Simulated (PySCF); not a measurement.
**Distorted geometries of [Er(MeCOO)]2+**

[Er(MeCOO)]2+ (singlet in the valence; each metal's 4f electrons, 11 of them, lie in its core potential, out of spins and levels). PySCF 2.14.0, RKS TPSS, Er lcecp-1-SVP with ECP57, O def2-SVP, C def2-SVP, H def2-SVP; non-relativistic Hamiltonian with scalar-relativistic core potentials where named; density fitting; no spin-orbit coupling. Relaxed geometry:

```xyz
8

Er    0.0198    0.0000   -0.4566
O     1.0900    0.0000    1.3294
O    -1.1033    0.0000    1.3040
C    -0.0181    0.0000    2.0537
C    -0.0285    0.0000    3.5164
H    -1.0541    0.0000    3.9113
H     0.5471   -0.8803    3.8744
H     0.5471    0.8803    3.8744
```

Question: Order these distorted geometries by energy above the relaxed one, lowest first.
A.
```xyz
8

Er    0.0808    0.0077   -0.4830
O     1.0738   -0.0967    1.4094
O    -1.0984   -0.0516    1.2888
C     0.0183    0.0012    2.1331
C    -0.0150    0.1047    3.5181
H    -1.1568   -0.0513    3.7598
H     0.5555   -0.8223    3.8518
H     0.5418    0.9083    3.9291
```
B.
```xyz
8

Er    0.0167   -0.1068   -0.3818
O     1.2030   -0.2464    1.4956
O    -1.1894    0.1870    1.3762
C     0.0044    0.0068    1.9808
C    -0.0404    0.0902    3.6592
H    -1.1247   -0.0744    3.6918
H     0.5286   -0.8892    3.9361
H     0.6016    1.0329    3.6492
```
C.
```xyz
8

Er    0.0438    0.0161   -0.4837
O     1.1236   -0.0343    1.3237
O    -1.0636   -0.0154    1.2755
C    -0.0536    0.0080    2.0467
C    -0.0693   -0.0295    3.5616
H    -1.0466    0.0584    3.9039
H     0.5333   -0.8952    3.8983
H     0.5324    0.8920    3.8811
```

Answer: C (0.27 eV), A (0.58 eV), B (1.94 eV).

Question: Which forces (eV/Å) act in the one that lies 1.94 eV up?

Answer: 
```
Er   0.15 -0.01  0.75
O   -2.81  0.57 -3.12
O    3.21 -0.53 -2.10
C   -0.08 -0.41  6.04
C    1.40 -1.88 -4.49
H   -0.12  1.09  1.49
H   -0.59  1.76  0.03
H   -1.15 -0.59  1.40
```
Forces carry noise of the integration grid, about 0.01 to 0.03 eV/Å.

No frequency check is given that shows the relaxed geometry to be a minimum. An lcecp potential fixes the number of 4f electrons, so in runs with it no electron can move into or out of that shell.

Time and hardware: 3 timed runs behind this (inputs of 8 atoms) took 7 to 61 s of wall time each, on 2 threads of Arm Neoverse V1. The hosts were shared with other jobs, which can slow a run.
